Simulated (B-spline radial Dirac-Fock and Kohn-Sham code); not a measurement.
# Form factor and incoherent scattering function of Lr⁴⁰⁺

System: the Lr⁴⁰⁺ ion, configuration [Kr] 4d10 4f14 5s2 5p1.

Calculated with a radial B-spline solver, using Dirac-Fock densities. f₀ is the Fourier transform of the spherical electron density, S the Waller-Hartree incoherent function, and s = sin θ/λ.

| s (Å⁻¹) | f₀ | S |
| --- | --- | --- |
| 0 | 63.000 | 0.000 |
| 0.05 | 62.923 | 0.065 |
| 0.1 | 62.695 | 0.258 |
| 0.15 | 62.317 | 0.575 |
| 0.2 | 61.794 | 1.006 |
| 0.25 | 61.132 | 1.543 |
| 0.3 | 60.340 | 2.171 |
| 0.35 | 59.427 | 2.878 |
| 0.4 | 58.402 | 3.649 |
| 0.45 | 57.276 | 4.472 |
| 0.5 | 56.062 | 5.332 |
| 0.6 | 53.418 | 7.123 |
| 0.7 | 50.566 | 8.949 |
| 0.8 | 47.598 | 10.765 |
| 0.9 | 44.600 | 12.544 |
| 1 | 41.643 | 14.276 |
| 1.1 | 38.782 | 15.956 |
| 1.2 | 36.061 | 17.581 |
| 1.4 | 31.144 | 20.655 |
| 1.6 | 27.000 | 23.478 |
| 1.8 | 23.619 | 26.059 |
| 2 | 20.925 | 28.439 |
| 2.5 | 16.481 | 33.792 |
| 3 | 13.973 | 38.449 |
| 3.5 | 12.204 | 42.282 |
| 4 | 10.645 | 45.273 |
| 5 | 7.961 | 49.478 |
| 6 | 6.190 | 52.389 |

f₀ starts at the number of electrons, 63, and has fallen to half at s ≈ 1.39 Å⁻¹. The sum of ⟨r²⟩ over the electrons is 4.160 bohr².
